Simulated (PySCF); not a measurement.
Choosing a molecule for a target property.

All species are isolated and taken at one optimised geometry, non-relativistic unless stated; the electronic structure was computed with PySCF and density fitting.

The conformers computed, where there is a choice (atom-mapped SMILES and torsion angles):
- `[F:1][C:2]([F:3])([F:4])[c:5]1[n:6][cH:7][cH:8][nH:9]1`: F1–C2–C5–N6 180°
- `[CH3:1][S:2][C@@H:3]1[CH2:4][C@@:5]([F:6])([CH2:7][F:8])[O:9]1`: C1–S2–C3–C4 173°, C4–C5–C7–F8 38°
- `[F:1][CH2:2][S:3][CH2:4][C:5]([F:6])([F:7])[F:8]`: F1–C2–S3–C4 63°, C2–S3–C4–C5 86°, S3–C4–C5–F6 60°
- `[SH:1][SiH2:2][SiH2:3][c:4]1[cH:5][cH:6][cH:7][cH:8][cH:9]1`: S1–Si2–Si3–C4 -172°, Si2–Si3–C4–C5 -15°, H–S1–Si2–Si3 57°

Question: Wanted: smallest rotational constant between 0.5 GHz and 0.8 GHz (GFN2-xTB) and dipole moment below 3 D (PBE0/pcSseg-1), at GFN2-xTB geometries. Which candidate meets both?
A. `FC(c1ncc[nH]1)(F)F`
B. `N#CC#CN=C=S`
C. `S[SiH2][SiH2]c1ccccc1`
D. `FCSCC(F)(F)F`
E. `CS[C@H]1O[C@@](C1)(CF)F`

Answer: E. Computed values:
```csv
species,smallest rotational constant,dipole moment
S[SiH2][SiH2]c1ccccc1,0.359 GHz,2.66 D
N#CC#CN=C=S,0.603 GHz,4.24 D
CS[C@H]1O[C@@](C1)(CF)F,0.720 GHz,1.18 D
FCSCC(F)(F)F,0.913 GHz,0.91 D
FC(c1ncc[nH]1)(F)F,1.098 GHz,4.46 D
```

Question: Wanted: HOMO–LUMO gap above 7.3 eV (PBE0/pcSseg-1) and HOMO energy below -7.5 eV (PBE0/pcSseg-1), at GFN2-xTB geometries. Which candidate meets both?
A. `FCSCC(F)(F)F`
B. `CS[C@H]1O[C@@](C1)(CF)F`
C. `FC(c1ncc[nH]1)(F)F`
D. `S[SiH2][SiH2]c1ccccc1`
E. `N#CC#CN=C=S`

Answer: A. Computed values:
| species | HOMO–LUMO gap | HOMO energy |
| --- | --- | --- |
| N#CC#CN=C=S | 5.25 eV | -7.95 eV |
| S[SiH2][SiH2]c1ccccc1 | 6.29 eV | -7.16 eV |
| FC(c1ncc[nH]1)(F)F | 7.13 eV | -7.43 eV |
| CS[C@H]1O[C@@](C1)(CF)F | 7.43 eV | -6.74 eV |
| FCSCC(F)(F)F | 7.89 eV | -7.54 eV |

Timing: 5 timed runs behind this (PBE0/pcSseg-1 NMR shielding; inputs of 7 to 19 atoms) took 13 to 92 s of wall time each (median 20 s), on one thread of Arm Neoverse N1 or Intel Xeon at 2.5 GHz (where recorded). Some hosts were shared with other jobs, which can slow a run.
